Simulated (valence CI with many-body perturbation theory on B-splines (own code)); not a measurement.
## Ts⁷⁷⁺: key properties

Method: configuration interaction combined with many-body perturbation theory (CI+MBPT): four valence electrons over a frozen Dirac-Fock core [Kr], radial functions for each j: 7 s, 7 p, 8 d, 6 f, 4 g, 1 h, with the one-electron correlation potential Σ1 (screened to all orders), the two-electron term Σ2, the three-electron term Σ3, Breit, model QED; selected single and double excitations, second order for the rest, scaled by the run's own slope (own B-spline code, finite nucleus).

No measured spectrum was set against this ion. As an estimate, large intervals hold to a few tenths of a per cent, small ones and those within an open d or f shell to about a per cent. Excitations out of the core, of the other parity, are not computed and may begin above about 271 eV (a cautious bound); beyond it only levels of the ground parity were kept, without lifetimes. The start configuration was taken from a lighter ion of the sequence.

Levels are named by their leading jj configuration (3d3/2^4 stands for four electrons in 3d with j = 3/2), which in mixed levels can hold well under half, so a name can repeat and another be missing.

Rates and lifetimes use the calculated energies. Strong lines usually hold to 10 to 20 %, long lifetimes can be off by a factor of two.

Question: What is the ground level?

Answer: (4d3/2^4) J=0, composition 62 % 4d4 3P + 21 % 4d4 5D + 17 % 4d4 1S.

Question: What is the ionisation energy?

Answer: 6341.4 eV.

Question: How well does LS coupling describe the low levels?

Answer: Among the lowest 19 levels the leading LS term, summed over configurations, holds 50 % on average. For single configurations the figures are 50 % in LS and 100 % in jj coupling. Terms mix most in the J = 2 level at 202.63 eV, where the leading one holds 23 %.

Run time: the calculation behind this took 37 s on one thread of Intel Xeon at 2.3 GHz. The host was shared with other jobs.
